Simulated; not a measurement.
Consider the cleavage of the Si–Ge bond: `[CH3][Ge]([F])([SiH3])[Cl]` + `[OH][SbH2]` → `[SiH3][O][SbH2]` + `[CH3][GeH]([F])[Cl]`.

Calculated with an electronic-structure code (gas phase, PBE0-D4/def2-TZVP geometries, no zero-point term in ΔE). CCSD(T)/CBS is the MP2 limit (def2-TZVPP, def2-QZVPP) plus CCSD(T) − MP2 in def2-TZVPP, frozen cores. DFT in def2-TZVPP. B3LYP here is the variant with VWN-RPA as its local correlation; programs differ in this. HSE06 is defined as in plane-wave codes. def2 core potentials past Kr. For Ge, Sb outer-core shells are correlated without core-valence functions, which leaves a few kJ/mol of doubt a bond. Scalar relativity is left out up to krypton.

`[CH3][Ge]([F])([SiH3])[Cl]`:

```xyz
11

C     1.763    0.649    0.057
Ge   -0.122    0.556   -0.370
F    -0.228    0.656   -2.109
Si   -1.477   -1.286    0.312
Cl   -1.058    2.366    0.345
H     2.175    1.559   -0.379
H     1.901    0.672    1.139
H     2.279   -0.218   -0.357
H    -1.469   -1.343    1.795
H    -2.854   -1.069   -0.192
H    -0.910   -2.542   -0.242
```

`[OH][SbH2]`:

```xyz
5

O    -0.964    0.722    0.096
Sb    0.615   -0.288   -0.522
H    -1.304    1.261   -0.623
H     1.549    0.070    0.869
H     0.105   -1.765    0.180
```

`[SiH3][O][SbH2]`:

Cartesian coordinates in Å:
```
Si 0.874 -0.877 0.667
O -0.378 -0.227 -0.156
Sb -0.633 1.513 -1.032
H 0.636 -0.801 2.134
H 2.144 -0.154 0.365
H 1.024 -2.303 0.276
H -1.707 0.879 -2.207
H -1.961 1.970 -0.047
```

`[CH3][GeH]([F])[Cl]`:

```xyz
8

C     0.690   -0.710    0.426
Ge   -0.420    0.649   -0.369
F    -1.131    1.566    0.921
Cl   -2.062   -0.264   -1.400
H     1.121   -1.341   -0.352
H     1.492   -0.242    0.998
H     0.081   -1.323    1.090
H     0.229    1.665   -1.313
```

(1) Is it downhill or uphill in electronic energy at CCSD(T)/CBS, and by how much? (Best estimate.)

(2) What do these levels give: B3LYP-D4, BHLYP-D4, r2SCAN, B3LYP, HSE06, MP2/def2-TZVPP? (Best estimate.)

Largest T1 diagnostic among the species: 0.014.

Answers

(1) Computed: Downhill: ΔE = -80.8 kJ/mol.

(2) The calculation gave: B3LYP-D4 -77.7, BHLYP-D4 -90.8, r2SCAN -74.7, B3LYP -79.4, HSE06 -67.0, MP2/def2-TZVPP -87.8 kJ/mol.

From BLYP to BHLYP (50 % exact exchange), in def2-TZVPP and without D4, ΔE moves by −21.1 kJ/mol. In def2-TZVPP, CCSD(T) changes the Hartree–Fock value by +27.5 kJ/mol (the triples alone add +3.8 kJ/mol) and MP2 changes it by +22.2 kJ/mol. Leaving LDA and LC-ωPBE aside and taking each functional with its dispersion term where it has one, the values, not all of them listed here, spread over 34.9 kJ/mol, from BHLYP-D4 to PBE-D4. LDA lies −4.0 kJ/mol from PBE without D4.

Wall times of runs on species here (5 to 11 atoms): PBE-D4/def2-TZVPP single point (4 runs), 1.2 to 2.5 s each on 2 to 4 threads, plus one NVIDIA H100 GPU for one of the runs; BHLYP-D4/def2-TZVPP single point (4 runs), 1.2 to 2.6 s each on 2 to 4 threads, plus one NVIDIA H100 GPU for one of the runs; MP2/def2-QZVPP single point (4 runs), 3 to 17 s each on 2 to 4 threads, plus one NVIDIA H100 GPU for one of the runs; PBE0-D4/def2-TZVP vibrational analysis (4 runs), 27 to 97 s each on 2 to 4 threads, plus one NVIDIA H100 GPU for one of the runs. They ran on various AMD EPYC and Arm Neoverse processors (where recorded). Some hosts and some GPUs were shared, so the times are rough. The program was a development build.
